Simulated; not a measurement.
Coupled-cluster diagnostics for WCp(NO)2(OMe) (C₆H₈N₂O₃W).

Geometry of the singlet (PBE-D4/def2-SVP):

```xyz
20

W     0.464   -0.144    0.535
C    -0.181    0.849   -1.572
C     0.936    1.571   -1.011
C     0.497    2.194    0.197
C    -0.893    1.860    0.390
C    -1.297    1.040   -0.704
H    -0.177    0.276   -2.508
H     1.940    1.643   -1.447
H     1.103    2.833    0.851
H    -1.525    2.180    1.228
H    -2.285    0.580   -0.822
N     1.177    0.017    2.234
O     1.694    0.353    3.250
N     1.917   -1.121   -0.037
O     2.909   -1.557   -0.529
O    -0.957   -1.487    0.839
C    -1.258   -2.539   -0.037
H    -1.540   -2.186   -1.063
H    -2.123   -3.118    0.360
H    -0.400   -3.245   -0.153
```

In the def2 sets W takes a core potential; there is no spin–orbit coupling. Correlated methods freeze 11 core orbitals; core or outer-core shells of W are correlated, in sets that lack core-valence functions.

Geometry of the charge 0 triplet (PBE-D4/def2-SVP):

```xyz
20

W     0.080   -0.406    0.228
C    -0.297    0.674   -1.863
C     0.404   -0.557   -2.128
C     1.713   -0.432   -1.578
C     1.841    0.868   -0.981
C     0.597    1.543   -1.158
H    -1.325    0.907   -2.169
H     0.003   -1.423   -2.668
H     2.489   -1.207   -1.594
H     2.728    1.261   -0.470
H     0.351    2.543   -0.781
N     1.228   -1.741    1.083
O     1.440   -2.818    1.579
N    -1.399   -1.442    0.179
O    -2.367   -2.116   -0.036
O    -0.436    0.835    1.622
C    -1.539    0.863    2.496
H    -2.127    1.796    2.338
H    -1.176    0.867    3.549
H    -2.208   -0.014    2.354
```

**Question.** Estimate the CCSD(T) correlation energy, the shares of MP2 and (T), T1 and the reference's ⟨S²⟩ for: charge 0, singlet, own geometry in def2-SVP; charge 0, triplet, own geometry in def2-SVP; and the rough time on 2 threads of AMD EPYC 7R13 on a shared host and a share (18 GiB) of an NVIDIA H100 80GB HBM3.

**Answer.** 
| state | basis | correlation (eV) | MP2 share (%) | (T) share (%) | T1 | ⟨S²⟩ (pure) | wall time | remarks |
| --- | --- | --- | --- | --- | --- | --- | --- | --- |
| charge 0, singlet, own geometry | def2-SVP | -60.694 | 96.2 | 5.1 | 0.033 | 0.00 (0.00) | 8.5 s | restricted SCF unstable |
| charge 0, triplet, own geometry | def2-SVP | -58.255 | 92.6 | 4.7 | 0.049 | 3.17 (2.00) | 47 s | spin-contaminated |
Customary marks for T1 are 0.02 (closed shells), 0.045 (open shells) and about 0.05 (3d metals). T1 exceeds 0.02 in 2 of 2 rows and 0.045 in 1; the higher it lies, the less the single-reference result can be trusted.
